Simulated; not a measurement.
Reaction (formal exchange of groups at the Si–C bond): `CO[SiH](C#N)OC` + `C=CC` → `C=CC[SiH](OC)OC` + `C#N`

Isolated molecules relaxed with PBE0-D4/def2-TZVP; ΔE leaves out vibrations. CCSD(T)/CBS adds triple-zeta CCSD(T) − MP2 to the extrapolated MP2 energy (def2 sets, frozen cores). This one scheme is used for every species. Functionals use def2-TZVPP. B3LYP here is the variant with VWN-RPA as its local correlation; programs differ in this. One conformer a species, not always the lowest.

Is it downhill or uphill in electronic energy at CCSD(T)/CBS, and by how much? (Estimate.)

Computed: Uphill: ΔE = +9.3 kcal/mol.

What do these levels give: r2SCAN-D4, PBE, r2SCAN, B3LYP, CCSD/def2-TZVPP, MP2/CBS(def2)? (Estimate.)

Computed: r2SCAN-D4 9.6, PBE 9.9, r2SCAN 10.2, B3LYP 11.8, CCSD/def2-TZVPP 9.9, MP2/CBS(def2) 9.3 kcal/mol.

Largest T1 diagnostic among the species: 0.014.

The D4 term adds −2.3 kcal/mol with B3LYP and −1.4 kcal/mol with PBE0; it sums over pairs of atoms, weighted by their polarisabilities, and B3LYP, whose exchange is more repulsive, gets the larger term. In def2-TZVPP, CCSD(T) changes the Hartree–Fock value by −4.7 kcal/mol (the triples alone add −0.5 kcal/mol) and MP2 changes it by −4.6 kcal/mol.

Wall-clock times of runs on species here (3 to 20 atoms): PBE0-D4/def2-TZVPP single point (4 runs), 0.3 to 9.5 s each on 2 to 3 threads, plus one NVIDIA H100 GPU for 2 of the runs; PBE0-D4/def2-TZVP vibrational analysis (2 runs), 3.6 to 38 s each on 2 threads. The processor was AMD EPYC 7R13 (where recorded). Some hosts and some GPUs were shared, so the times are rough. The program was a development build.
